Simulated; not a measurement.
A geometry relaxed with B3LYP-D3(BJ)/def2-TZVP, charge 0, multiplicity 1:

```xyz
9

B     -1.5476    -0.1019     0.0761
C     -0.0816     0.3037    -0.1613
C      1.3005    -0.1789     0.0885
O     -0.3584     1.3572    -0.7364
H     -2.1021     0.3020     1.0463
H     -2.1206    -0.6990    -0.7764
H      1.4407    -0.3283     1.1625
H      2.0394     0.5247    -0.2948
H      1.4291    -1.1567    -0.3838
```

Question: Write the SMILES and the bond lengths and angles.

Answer: `BC(C)=O`
Bond lengths (Å): B1–C2 1.540, B1–H5 1.188, B1–H6 1.188, C2–C3 1.485, C2–O4 1.232, C3–H7 1.093, C3–H8 1.090, C3–H9 1.093. Bond angles (°): C2–B1–H5 118.7, C2–B1–H6 118.7, H5–B1–H6 122.1, B1–C2–C3 140.8, B1–C2–O4 94.8, C3–C2–O4 124.4, C2–C3–H7 109.2, C2–C3–H8 111.2, C2–C3–H9 109.1, H7–C3–H8 110.3, H7–C3–H9 106.7, H8–C3–H9 110.2.
